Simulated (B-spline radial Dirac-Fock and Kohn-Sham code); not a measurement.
The computed values come from a radial B-spline solver: relaxed Dirac-Fock hole states (ΔSCF) with Breit and QED corrections and a finite nucleus. Free atoms and ions in their tabulated ground configurations, energies from the vacuum level.

**Question.** Order these levels by binding energy, lowest first.
A. Sm⁵⁺ 5s
B. Ce⁺ 4d3/2
C. Pa⁺ 5d5/2
D. Os 4f5/2
E. Os⁶⁺ 5p3/2
F. Es⁴⁺ 6s

**Answer.** D (61.64 eV), C (106.2 eV), F (112.6 eV), A (115.3 eV), B (126.0 eV), E (132.9 eV).
